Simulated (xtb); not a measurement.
Relaxation of TiF3 (intended: SMILES [F][Ti]([F])[F]; all coordinates scaled by 0.88). Method: GFN2-xTB as run in xtb 6.7.1.

```bash
xtb start.xyz --gfn 2 --chrg 0 --uhf 1 --ohess vtight --cycles 600 --iterations 500
```

```xyz
4

Ti    -0.001119     0.000388     0.003324
F      0.834247    -1.031727     0.680545
F     -1.481810    -0.141703    -0.029386
F      0.648677     1.173116    -0.654550
```

Output:

```
   -------------------------------------------------
          |                Calculation Setup                |
           -------------------------------------------------

          program call               : xtb start.xyz --gfn 2 --chrg 0 --uhf 1 --ohess vtight --cycles 600 --iterations 500
          coordinate file            : start.xyz


           -------------------------------------------------
          |                 G F N 2 - x T B                 |
           -------------------------------------------------

        Reference                      10.1021/acs.jctc.8b01176
      * Hamiltonian:
        H0-scaling (s, p, d)           1.850000    2.230000    2.230000
        zeta-weighting                 0.500000
      * Dispersion:
        s8                             2.700000
        a1                             0.520000
        a2                             5.000000
        s9                             5.000000
      * Repulsion:
        kExp                           1.500000    1.000000
        rExp                           1.000000
      * Coulomb:
        alpha                          2.000000
        third order                    shell-resolved
        anisotropic                    true
        a3                             3.000000
        a5                             4.000000
        cn-shift                       1.200000
        cn-exp                         4.000000
        max-rad                        5.000000


          ...................................................
          :                      SETUP                      :
          :.................................................:
          :  # basis functions                  22          :
          :  # atomic orbitals                  21          :
          :  # shells                            9          :
          :  # electrons                        25          :
          :  max. iterations                   500          :
          :  Hamiltonian                  GFN2-xTB          :
          :  restarted?                      false          :
          :  GBSA solvation                  false          :
          :  PC potential                    false          :
          :  electronic temp.          300.0000000     K    :
          :  accuracy                    1.0000000          :
          :  -> integral cutoff          0.2500000E+02      :
          :  -> integral neglect         0.1000000E-07      :
          :  -> SCF convergence          0.1000000E-05 Eh   :
          :  -> wf. convergence          0.1000000E-03 e    :
          :  Broyden damping             0.4000000          :
          :  net charge                          0          :
          :  unpaired electrons                  1          :
          ...................................................

 iter      E             dE          RMSdq      gap      omega  full diag
   1    -16.0586568 -0.160587E+02  0.843E+00    2.45       0.0  T
   2    -16.1080918 -0.494349E-01  0.347E+00    2.27       1.0  T
   3    -16.1104654 -0.237360E-02  0.162E+00    2.24       1.0  T
   4    -16.1105289 -0.635612E-04  0.307E-01    2.25       1.0  T
   5    -16.1105440 -0.150622E-04  0.416E-02    2.26       1.2  T
   6    -16.1105433  0.636188E-06  0.571E-02    2.25       1.0  T
   7    -16.1105448 -0.146052E-05  0.658E-03    2.25       7.6  T
   8    -16.1105448 -0.131585E-07  0.128E-03    2.25      39.1  T
   9    -16.1105448 -0.956682E-09  0.155E-04    2.25     323.0  T
  10    -16.1105448  0.650147E-12  0.773E-05    2.25     647.0  T

   *** convergence criteria satisfied after 10 iterations ***

         #    Occupation            Energy/Eh            Energy/eV
      -------------------------------------------------------------
         1        2.0000           -0.9053683             -24.6363
       ...           ...                  ...                  ...
         7        2.0000           -0.5472606             -14.8917
         8        2.0000           -0.5398246             -14.6894
         9        2.0000           -0.5392233             -14.6730
        10        2.0000           -0.5350645             -14.5598
        11        2.0000           -0.5345952             -14.5471
        12        2.0000           -0.5323623             -14.4863
        13        1.0000           -0.3368652              -9.1666 (HOMO)
        14                         -0.2540258              -6.9124 (LUMO)
        15                         -0.2533411              -6.8938
        16                         -0.1316041              -3.5811
        17                         -0.1309897              -3.5644
        18                         -0.0323400              -0.8800
       ...                                ...                  ...
        21                          0.5068615              13.7924
      -------------------------------------------------------------
[...]
        13        1.0000           -0.3608039              -9.8180 (HOMO)
        14                         -0.3084310              -8.3928 (LUMO)
        15                         -0.3083750              -8.3913
        16                         -0.2380548              -6.4778
        17                         -0.2379238              -6.4742
        18                         -0.0735988              -2.0027
        19                          0.1894254               5.1545
        20                          0.4631796              12.6038
        21                          0.4638439              12.6218
      -------------------------------------------------------------
                  HL-Gap            0.0523729 Eh            1.4251 eV
             Fermi-level           -0.3885251 Eh          -10.5723 eV

     #   Z          covCN         q      C6AA      α(0)
     1  22 Ti       1.993     1.127   199.644    34.595
     2   9 F        0.664    -0.376    13.240     4.295
     3   9 F        0.664    -0.375    13.239     4.295
     4   9 F        0.664    -0.375    13.238     4.295
Molecule has the following symmetry elements: (C3) 3*(C2) (S3) 4*(sigma)
It seems to be the D3h point group

 Mol. C6AA /au·bohr⁶  :        577.543775
 Mol. C8AA /au·bohr⁸  :      37376.335145
 Mol. α(0) /au        :         47.479374


Wiberg/Mayer (AO) data.
largest (>0.10) Wiberg bond orders for each atom

 ---------------------------------------------------------------------------
     #   Z sym  total        # sym  WBO       # sym  WBO       # sym  WBO
 ---------------------------------------------------------------------------
     1  22 Ti   3.024 --     4 F    1.008     3 F    1.008     2 F    1.008
     2   9 F    1.085 --     1 Ti   1.008
     3   9 F    1.085 --     1 Ti   1.008
     4   9 F    1.085 --     1 Ti   1.008
 ---------------------------------------------------------------------------

Topologies differ in total number of bonds
Writing topology from bond orders to xtbtopo.mol

molecular dipole:
                 x           y           z       tot (Debye)
 q only:       -0.001       0.006       0.012
   full:       -0.001       0.007       0.017       0.047
molecular quadrupole (traceless):
                xx          xy          yy          xz          yz          zz
 q only:       -2.846      -0.284      -0.608      -0.487       3.797       3.454
  q+dip:       -3.026      -0.301      -0.646      -0.518       4.037       3.672
   full:       -3.528      -0.350      -0.753      -0.605       4.707       4.282

           -------------------------------------------------
          |                Geometry Summary                 |
           -------------------------------------------------

      molecular mass/u    :      104.8619544
   center of mass at/Å    :       -0.0000821       0.0005667       0.0011928
  moments of inertia/u·Å² :        0.8163572E+02   0.8175470E+02   0.1633883E+03
rotational constants/cm⁻¹ :        0.2064982E+00   0.2061977E+00   0.1031753E+00

 * 3 selected distances

     #   Z          #   Z                                           value/Å
     1  22 Ti       2   9 F                                       1.6930916
     1  22 Ti       3   9 F                                       1.6930450 (min)
     1  22 Ti       4   9 F                                       1.6933014 (max)

 * 1 distinct bonds (by element types)

   Z      Z             #   av. dist./Å        max./Å        min./Å
   9 F   22 Ti          3     1.6931460     1.6933014     1.6930450

           -------------------------------------------------
          |               Frequency Printout                |
           -------------------------------------------------
 projected vibrational frequencies (cm⁻¹)
eigval :       -0.00    -0.00     0.00     0.00     0.00     0.00
eigval :      153.23   164.15   164.41   543.88   670.97   671.50
 reduced masses (amu)
   1: 28.68   2: 19.39   3: 27.04   4: 30.91   5: 22.75   6: 24.76   7: 34.69   8: 24.18
   9: 24.17  10: 19.00  11: 29.50  12: 29.51
 IR intensities (km·mol⁻¹)
   1:  0.00   2:  0.00   3:  0.00   4:  0.00   5:  0.00   6:  0.00   7: 85.56   8: 32.47
   9: 32.40  10:  0.00  11:103.75  12:103.91
 Raman intensities (Ä⁴*amu⁻¹)
   1:  0.00   2:  0.00   3:  0.00   4:  0.00   5:  0.00   6:  0.00   7:  0.00   8:  0.00
   9:  0.00  10:  0.00  11:  0.00  12:  0.00
 output can be read by thermo (or use thermo option).
 writing <g98.out> molden fake output.
 recommended (thermochemical) frequency scaling factor: 1.0
           -------------------------------------------------
          |             Thermodynamic Functions             |
           -------------------------------------------------

d3h symmetry found (for desy threshold:  0.10E+00) used in thermo

          ...................................................
          :                      SETUP                      :
          :.................................................:
          :  # frequencies                           6      :
          :  # imaginary freq.                       0      :
          :  linear?                             false      :
          :  only rotor calc.                    false      :
          :  symmetry                              d3h      :
          :  rotational number                       6      :
          :  scaling factor                  1.0000000      :
          :  rotor cutoff                   50.0000000 cm⁻¹ :
          :  imag. cutoff                  -20.0000000 cm⁻¹ :
          :.................................................:

    mode    ω/cm⁻¹     T·S(HO)/kcal·mol⁻¹    T·S(FR)/kcal·mol⁻¹   T·S(vib)
   ------------------------------------------------------------------------
       1    153.23    -0.78465 ( 98.88%)    -0.72449 (  1.12%)    -0.78398
       2    164.15    -0.74581 ( 99.15%)    -0.70412 (  0.85%)    -0.74545
       3    164.41    -0.74489 ( 99.15%)    -0.70364 (  0.85%)    -0.74454
   ------------------------------------------------------------------------

   temp. (K)  partition function   enthalpy   heat capacity  entropy
                                   cal/mol     cal/K/mol   cal/K/mol   J/K/mol
 298.15  VIB   7.46                 1455.000      8.570      8.868
         ROT  0.133E+05              888.752      2.981     21.850
         INT  0.992E+05             2343.752     11.551     30.719
         TR   0.104E+28             1481.254      4.968     39.841
         TOT                        3825.0060    16.5193    70.5601   295.2234

       T/K    H(0)-H(T)+PV         H(T)/Eh          T*S/Eh         G(T)/Eh
   ------------------------------------------------------------------------
    298.15    0.609554E-02    0.114905E-01    0.335254E-01   -0.220348E-01
   ------------------------------------------------------------------------

         :::::::::::::::::::::::::::::::::::::::::::::::::::::
         ::                  THERMODYNAMIC                  ::
         :::::::::::::::::::::::::::::::::::::::::::::::::::::
         :: total free energy         -16.036193853136 Eh   ::
         ::.................................................::
         :: total energy              -16.014159022868 Eh   ::
         :: zero point energy           0.005395010331 Eh   ::
         :: G(RRHO) w/o ZPVE           -0.027429840598 Eh   ::
         :: G(RRHO) contrib.           -0.022034830268 Eh   ::
         :::::::::::::::::::::::::::::::::::::::::::::::::::::

optimized geometry written to: xtbopt.xyz


           -------------------------------------------------
          | TOTAL ENERGY              -16.014159022868 Eh   |
          | TOTAL ENTHALPY            -16.002668477430 Eh   |
          | TOTAL FREE ENERGY         -16.036193853136 Eh   |
          | GRADIENT NORM               0.000347197989 Eh/α |
          | HOMO-LUMO GAP               1.425138873490 eV   |
           -------------------------------------------------
```

xtb reports convergence, with a small residual gradient norm of 0.00035 Eh/bohr. The planar D3h doublet has no imaginary frequencies, so it is a minimum at this level.
